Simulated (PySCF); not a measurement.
**Structure from NMR data**

An unknown has the formula C₃H₈OSi₂. Its calculated NMR data are:

1H NMR (300 MHz, computed): δ 4.94 (s, 2H), 4.25 (s, 3H), 3.85 (s, 3H).

13C{1H} NMR (computed): δ 119.5 (C), 112.1 (C), 53.2 (CH3).

How the numbers were obtained: geometry: GFN2-xTB, GIAO PBE0/pcSseg-1 shieldings, in PySCF 2.14.0 with density-fitted response routines (one conformer, no relativistic terms, fast rotation and ring inversion assumed for equivalent nuclei, isolated molecule).

δ = σ(ref) − σ, references computed at the same level: 1H (σref 31.72), 13C (σref 186.93) vs TMS.

Question: Choose the structure that fits.
A. [SiH3][C@@H]1C=CO[SiH2]1
B. CO[SiH2]C#C[SiH3]
C. CC#C[SiH2]O[SiH3]

Answer: B. 

1. Rings plus π bonds: 2 (no ring in the answer).
2. 3 carbon signals for 3 carbons: no two carbons are equivalent.
3. Carbon types of the structure: 2 × C, 1 × CH3, leaving 5 H on heteroatoms.
4. δC 119.5, 112.1: alkyne carbon.
5. δC 53.2: methyl carbon bonded to O; the inductive effect lowers its shielding.
6. δH 4.94: hydrogen on a silicon bonded to C, O.
7. δH 4.25: hydrogen on a silicon bonded to C.
8. δH 3.85: hydrogen on a methyl carbon bonded to O; its carbon carries O, hence the downfield position.

The others: [SiH3][C@@H]1C=CO[SiH2]1 would give 6 signals for carbon-bound and other non-exchanging H, not 3; CC#C[SiH2]O[SiH3] has carbons computed at 112.7, 85.1, 5.9.

Shifts are as computed. Against solution values, carbons near 30 ppm lie about +3 ppm off and those near 130 ppm about +5 ppm. Of 1211 compounds with measured shifts, 218 miss one by over three times the rms of a fit or turn the order of signals round; such compounds aren't used in these exercises. No couplings were computed; multiplicities are counted from neighbouring protons, with m where these are inequivalent, close in shift, in a saturated or five-membered ring or joined by F or P, and br s for small geminal =CH2 splittings.

Cost: 3 timed runs behind this (PBE0/pcSseg-1 NMR shielding; inputs of 14 atoms) took 15 to 34 s of wall time each, on one thread of Arm Neoverse N1 or Intel Xeon Platinum 8559C (where recorded). Some hosts were shared with other jobs, which can slow a run.
